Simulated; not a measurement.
`BN(C)CC=C`. Charge 0, multiplicity 1.

```xyz
16

B    -0.0274   -1.8683   -0.6501
N    -0.0474   -0.4834   -0.6920
C     0.9664    0.3097   -1.3567
C    -1.0895    0.3009   -0.0654
C    -0.7074    0.9359    1.2386
C     0.3760    0.6574    1.9463
H     0.8771   -2.4529   -1.1736
H    -0.9195   -2.4414   -0.0935
H     1.7357   -0.3467   -1.7592
H     0.5276    0.8837   -2.1807
H     1.4310    1.0180   -0.6649
H    -1.4184    1.0870   -0.7588
H    -1.9581   -0.3440    0.0995
H    -1.4174    1.6710    1.6116
H     0.5703    1.1480    2.8922
H     1.1010   -0.0749    1.6067
```

(1) List the harmonic frequencies (cm⁻¹, unscaled) at PBE0-D4/def2-TZVP. (An estimate is asked.)

(2) Is this a minimum?

(3) Give the ideal-gas thermochemistry at 298.15 K and 1 bar (rigid rotor, harmonic oscillator; point group C1, symmetry number 1).

(4) Rotational constants (cm⁻¹)?

## Answers

(1) The program gave: 93, 163, 185, 196, 370, 406, 412, 528, 571, 628, 854, 919, 947, 955, 987, 995, 1035, 1074, 1117, 1153, 1200, 1249, 1296, 1320, 1384, 1435, 1443, 1464, 1481, 1487, 1543, 1727, 2567, 2650, 3016, 3030, 3079, 3090, 3152, 3159, 3163, 3247.

(2) Yes, all 42 modes are real.

(3) Zero-point energy 363.5 kJ/mol; H(298) − E = 385.2 kJ/mol; entropy 343.2 J/(mol·K), of which translation 164.0, rotation 111.5, vibration 67.8; G(298) − E = 282.8 kJ/mol. Modes under 100 cm⁻¹ are hindered rotations or soft bends, so the harmonic entropy is rough.

(4) 0.1815, 0.08577, 0.08089.

Wall times of runs on this molecule (16 atoms): PBE0-D4/def2-TZVP relaxation, 60 s; PBE0-D4/def2-TZVP vibrational analysis, 5.9 min. They ran on 4 threads of Arm Neoverse V1. The hosts were shared, so the times are rough. The program was a development build.
